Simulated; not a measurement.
Reaction (redistribution): `B[S][GaH][Cl]` + `[NH2][AlH][CH2][SiH3]` → `[SiH3][CH2][GaH][Cl]` + `B[S][AlH][NH2]`

Computed with an electronic-structure code on PBE0-D4/def2-TZVP structures; ΔE is electronic, products minus reactants. CCSD(T)/CBS adds triple-zeta CCSD(T) − MP2 to the extrapolated MP2 energy (def2 sets, frozen cores). Functionals use def2-TZVPP. B3LYP here is the variant with VWN-RPA as its local correlation; programs differ in this. HSE06 is defined as in plane-wave codes. For Ga outer-core shells are correlated without core-valence functions, which leaves a few kJ/mol of doubt a bond. Scalar relativity is left out up to krypton. Each species was taken in one conformer, which may not be the lowest.

```tsv
level	ΔE (kJ/mol)	difference from CCSD(T)/CBS
LDA (SPW92)	-8.5	7.1
PBE-D4	-8.5	7.1
BLYP-D4	-8.9	6.7
B97M-V	-6.5	9.1
PBE0-D4	-9.9	5.7
B3LYP-D4	-9.9	5.7
r2SCANh-D4	-10.1	5.5
r2SCAN0-D4	-10.5	5.1
HSE06-D4	-9.7	5.9
BHLYP-D4	-10.9	4.7
CAM-B3LYP-D4	-11.3	4.3
ωB97X-V	-11.9	3.7
ωB97M-V	-10.3	5.3
B2PLYP	-11.1	4.5
PBE-QIDH	-12.0	3.6
PBE	-8.1	7.5
revPBE	-8.2	7.4
BLYP	-8.1	7.5
r2SCAN	-9.6	6.0
PBE0	-9.5	6.1
B3LYP	-9.3	6.3
r2SCANh	-9.9	5.7
r2SCAN0	-10.3	5.3
HSE06	-9.3	6.3
CAM-B3LYP	-10.8	4.8
LC-ωPBE	-12.6	3.0
RPA@PBE/def2-TZVPP	-13.6	2.0
HF/def2-SVP	-11.3	4.3
MP2/def2-SVP	-10.1	5.5
CCSD/def2-SVP	-9.3	6.3
CCSD(T)/def2-SVP	-8.8	6.8
HF/def2-TZVPP	-11.4	4.2
MP2/def2-TZVPP	-14.6	1.0
SCS-MP2/def2-TZVPP	-13.9	1.7
CCSD/def2-TZVPP	-13.6	2.0
CCSD(T)/def2-TZVPP	-13.2	2.4
HF/def2-QZVPP	-11.6	4.0
HF/CBS(def2)	-11.6	4.0
MP2/CBS(def2)	-17.0	-1.4
CCSD/CBS(def2)	-15.9	-0.3
CCSD(T)/CBS	-15.6	0
```

Largest T1 diagnostic among the species: 0.014.

At CCSD(T), def2-SVP lies +6.8 kJ/mol from the extrapolated value and def2-TZVPP +2.4 kJ/mol. Leaving LDA and LC-ωPBE aside and taking each functional with its dispersion term where it has one, the values spread over 5.5 kJ/mol, from PBE-QIDH to B97M-V.

CCSD(T)/CBS has its own doubt, a few kJ/mol and more with outer-core shells, so smaller differences from it don't rank the levels.

Wall times of runs on species here (7 to 12 atoms): BLYP-D4/def2-TZVPP single point (4 runs), 2 to 3.3 s each; PBE0-D4/def2-TZVPP single point (4 runs), 3.1 to 5.5 s each; CCSD(T)/def2-SVP single point (4 runs), 2.5 to 6 s each; B97M-V/def2-TZVPP single point (4 runs), 6 to 16 s each; MP2/def2-QZVPP single point (4 runs), 19 to 30 s each; PBE0-D4/def2-TZVP vibrational analysis (4 runs), 2 to 2.8 min each. They ran on 2 to 4 threads of various AMD EPYC, Arm Neoverse and Intel Xeon processors. The hosts were shared, and the program was a development build.
